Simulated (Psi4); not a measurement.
C₃H₈N (SMILES [CH2-]N(C)C), charge -1, singlet, at a GFN2-xTB geometry (a gas-phase anion, which may not be bound at this level), with bond 11-4 at 1.25 times its length.

Input for Psi4:
```
memory 2 GB

molecule mol {
-1 1
  N     0.001546    0.029851    0.378522
  C    -0.002249    1.469584   -0.201896
  C     1.174442   -0.652834   -0.084420
  C    -1.173850   -0.655085   -0.074649
  H     0.883755    1.937223    0.347793
  H    -0.884542    1.935528    0.355151
  H     1.246424   -0.719139   -1.194192
  H     1.205142   -1.682705    0.312765
  H     2.059148   -0.119681    0.269251
  H    -1.254938   -0.721537   -1.183784
  H    -2.277291    0.009239    0.376633
  H    -1.199269   -1.685009    0.322770
}

set basis 3-21g
set reference rhf
set stability_analysis check
set scf_type pk

energy('scf')
print_variables()
```

Problem. What does this run give for the number of basis functions, total energy, nuclear repulsion energy?

Solution. 
- number of basis functions: 52
- total energy: -171.553193 Ha
- nuclear repulsion energy: 128.2014 Eh

A gas-phase anion may not be bound at this level; its values then depend on the basis.
